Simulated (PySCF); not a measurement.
**What went wrong, or what changed?**

The sound run of ReO3(CN) (singlet) uses PySCF 2.14.0, RKS B3LYP, Re def2-SVP with ECP60, O def2-SVP, C def2-SVP, N def2-SVP; non-relativistic Hamiltonian with scalar-relativistic core potentials where named; density fitting; no spin-orbit coupling, grid (50, 194), threshold 1e-8 and 55 cycles at the relaxed geometry:
```xyz
6

Re    0.0000   -0.0954   -0.2385
O     1.4044    0.0788   -1.1862
O     0.0000    0.9990    1.0667
O    -1.4044    0.0788   -1.1862
C     0.0000   -2.0018    0.5383
N     0.0000   -3.0789    0.9797
```
This run, with dm0 from free metal ions and neutral atoms, differs:

```python
mol = gto.M(atom='''
Re     0.00000    -0.09542    -0.23851
O      0.90704     0.01708    -0.85057
O      0.00000     0.99898     1.06669
O     -1.40442     0.07878    -1.18621
C      0.00000    -2.00183     0.53834
N      0.00000    -3.07886     0.97970''',
    basis={'Re': 'def2-SVP', 'O': 'def2-SVP', 'C': 'def2-SVP', 'N': 'def2-SVP'},
    ecp={'Re': 'def2-SVP'},
    charge=0, spin=0)
mf = dft.RKS(mol, xc='B3LYP')
mf.grids.atom_grid = (50, 194)
mf = mf.density_fit()  # fitting sets: Re def2-universal-JKFIT, O def2-universal-JKFIT, C def2-universal-JKFIT, N def2-universal-JKFIT
mf.conv_tol = 1e-08; mf.max_cycle = 68
mf.kernel(dm0)
mf.nuc_grad_method().kernel()
```

Q: What was changed, and how did it end?

A: One atom was put far too close to the first. It converged in 11 cycles, 34.436 eV from the sound run, largest force component 159.50 eV/Å. The cycle limit differs too. These settings are unsound on purpose: the numbers aren't the compound's.
```
init E= -400.93163121877
cycle= 1 E= -395.121738126334  delta_E= 5.81  |g|=  1.1  |ddm|= 4.19
cycle= 2 E= -392.564961057761  delta_E= 2.56  |g|= 3.68  |ddm|= 4.46
cycle= 3 E= -395.363599719625  delta_E= -2.8  |g|= 0.427  |ddm|=  3.5
cycle= 4 E= -395.375762783297  delta_E= -0.0122  |g|= 0.315  |ddm|= 0.474
cycle= 5 E= -395.391507347949  delta_E= -0.0157  |g|= 0.137  |ddm|= 0.254
...
cycle= 9 E= -395.395402237567  delta_E= -1.73e-05  |g|= 0.000648  |ddm|= 0.00757
cycle= 10 E= -395.395402338918  delta_E= -1.01e-07  |g|= 0.000151  |ddm|= 0.000748
cycle= 11 E= -395.395402344002  delta_E= -5.08e-09  |g|= 4.21e-05  |ddm|= 0.000186
Extra cycle  E= -395.395402343453  delta_E= 5.49e-10  |g|= 6.9e-05  |ddm|= 0.000114
converged SCF energy = -395.395402343453
```

Run from Python with OMP_NUM_THREADS=2; the lines above give its settings.
It took 3 s on 2 threads of Intel(R) Xeon(R) 6975P-C (Granite Rapids), with other jobs on the host.
